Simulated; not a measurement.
Input (RPA@PBE/def2-QZVPP): A basis named .json is the Basis Set Exchange file of that set.

Input:
```yaml
crystal:
  periodic: [false, false, false]
  atoms:
    - {symbol: Zn, position_ang: [-0.31844413, -0.15179643, -0.25598999]}
    - {symbol: O, position_ang: [1.05853335, 0.39959528, 0.84027797]}
    - {symbol: H, position_ang: [1.08505726, 1.35713060, 0.95747594]}
basis:
  gaussian:
    orbitals: def2-QZVPP.json
hamiltonian:
  xc: pbe
magnetization: {spin_polarized: true, initial_magnetization: 1}
correlation: {method: rpa, electrons: outside_noble_gas}
```

Output:

```
WARN dft: RAYON_NUM_THREADS=1 ignored (pool sized by the plan → 1); use --threads N
Functional definition: PBE
integrals: 0.32 GiB planned
1241 factors; integrals over basis functions are off by at most 1.1e-3 eV
mean field: 0.80 GiB planned
mean field evaluation 1: about -50464.6687 eV, gradient 6.0e1 eV
mean field evaluation 2: about -50464.6706 eV, gradient 6.0e1 eV
mean field evaluation 4: about -50472.7016 eV, gradient 2.4e1 eV
mean field evaluation 8: about -50475.4684 eV, gradient 2.4e-1 eV
mean field evaluation 16: about -50475.4687 eV, gradient 2.9e-4 eV
mean field evaluation 32: about -50462.6155 eV, gradient 3.9e1 eV
mean field -50475.46871798 eV, -1854.9392618844 hartree, gradient 9.8e-7 eV, S^2 0.752453; 0 other end points of the search recorded, 0 dependent functions left out
10 core orbitals not correlated
reference -50429.74651464 eV, -1853.2590019030 hartree; 10, 9 occupied and 167, 168 virtual orbitals, 1241 factors
Total energy: -50459.07088343 eV, -1854.3366525794 hartree
```
